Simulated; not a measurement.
The numbers below are computed, except where a source is named.
A nucleus of charge 93.3 with 93 electrons, configuration [Rn] 5f4 6d1 7s2.

Code: a radial shooting solver on a logarithmic mesh with Libxc functionals. Model: Dirac Kohn-Sham, PBEsol, spin-unpolarised, spherical densities, finite nucleus; open shells fill j = l - 1/2 first; Fermi nuclear charge, rms radius 5.7436 fm.

Energy parts (hartree):
total: -29094.4184
kinetic: 35844.9111
electron-nucleus: -75275.9587
Hartree: 10820.3986
exchange-correlation: -483.7694

Orbitals (lengths in bohr, moments of r in powers of bohr; <r^-3> diverges for s and p1/2; r(max) is where P^2 peaks):
1s1/2: occ. 2; eigenvalue (hartree) -4396.587; r(max) 0.007928; small-component weight 1.31e-01
2s1/2: occ. 2; eigenvalue (hartree) -825.7132; r(max) 0.04755; small-component weight 3.11e-02
2p1/2: occ. 2; eigenvalue (hartree) -797.5610; r(max) 0.03378; small-component weight 3.13e-02
2p3/2: occ. 4; eigenvalue (hartree) -646.8140; <r^-3> 37180; r(max) 0.04288; small-component weight 2.63e-02
3s1/2: occ. 2; eigenvalue (hartree) -209.5131; r(max) 0.1343; small-component weight 1.07e-02
3p1/2: occ. 2; eigenvalue (hartree) -196.4890; r(max) 0.1241; small-component weight 1.07e-02
3p3/2: occ. 4; eigenvalue (hartree) -161.6318; <r^-3> 9275; r(max) 0.1422; small-component weight 9.19e-03
3d3/2: occ. 4; eigenvalue (hartree) -140.7449; <r^-3> 1653; r(max) 0.1092; small-component weight 9.09e-03
3d5/2: occ. 6; eigenvalue (hartree) -133.7229; <r^-3> 1262; r(max) 0.1140; small-component weight 8.72e-03
4s1/2: occ. 2; eigenvalue (hartree) -53.92951; r(max) 0.2986; small-component weight 3.90e-03
4p1/2: occ. 2; eigenvalue (hartree) -47.99652; r(max) 0.2943; small-component weight 3.80e-03
4p3/2: occ. 4; eigenvalue (hartree) -38.84036; <r^-3> 2466; r(max) 0.3292; small-component weight 3.24e-03
4d3/2: occ. 4; eigenvalue (hartree) -29.32489; <r^-3> 413.6; r(max) 0.3167; small-component weight 3.03e-03
4d5/2: occ. 6; eigenvalue (hartree) -27.64734; <r^-3> 307.0; r(max) 0.3267; small-component weight 2.89e-03
4f5/2: occ. 6; eigenvalue (hartree) -15.13008; <r^-3> 76.45; r(max) 0.2768; small-component weight 2.55e-03
4f7/2: occ. 8; eigenvalue (hartree) -14.68750; <r^-3> 71.42; r(max) 0.2811; small-component weight 2.49e-03
5s1/2: occ. 2; eigenvalue (hartree) -12.17688; r(max) 0.6182; small-component weight 1.27e-03
5p1/2: occ. 2; eigenvalue (hartree) -9.83976; r(max) 0.6348; small-component weight 1.18e-03
5p3/2: occ. 4; eigenvalue (hartree) -7.62941; <r^-3> 592.8; r(max) 0.7069; small-component weight 9.81e-04
5d3/2: occ. 4; eigenvalue (hartree) -4.18806; <r^-3> 82.74; r(max) 0.7613; small-component weight 7.85e-04
5d5/2: occ. 6; eigenvalue (hartree) -3.85859; <r^-3> 60.51; r(max) 0.7848; small-component weight 7.42e-04
6s1/2: occ. 2; eigenvalue (hartree) -1.94297; r(max) 1.310; small-component weight 3.13e-04
6p1/2: occ. 2; eigenvalue (hartree) -1.25757; r(max) 1.425; small-component weight 2.51e-04
6p3/2: occ. 4; eigenvalue (hartree) -0.89205; <r^-3> 93.36; r(max) 1.620; small-component weight 1.89e-04
5f5/2: occ. 4; eigenvalue (hartree) -0.28179; <r^-3> 6.889; r(max) 0.9973; small-component weight 3.42e-04
5f7/2: occ. 0; eigenvalue (hartree) -0.24416; <r^-3> 6.233; r(max) 1.017; small-component weight 3.25e-04
7s1/2: occ. 2; eigenvalue (hartree) -0.22237; r(max) 3.323; small-component weight 4.15e-05
6d3/2: occ. 1; eigenvalue (hartree) -0.16906; <r^-3> 5.741; r(max) 2.235; small-component weight 7.32e-05
6d5/2: occ. 0; eigenvalue (hartree) -0.14723; <r^-3> 3.883; r(max) 2.357; small-component weight 6.43e-05

The highest occupied level is 6d3/2 at -4.600 eV. The configuration is held as typed, so some empty levels lie below it. The density falls to 0.001 e/bohr^3 at r = 5.18 bohr. The electron density at the nucleus is 6.921e+06 e/bohr^3. Summed over all electrons, <r^2> = 94.97 bohr^2, which gives a Langevin (diamagnetic) susceptibility term of -75.2 x 10^-6 cm^3/mol.

Run time: the run behind this took 0.24 s of wall time on one thread (processor not recorded).
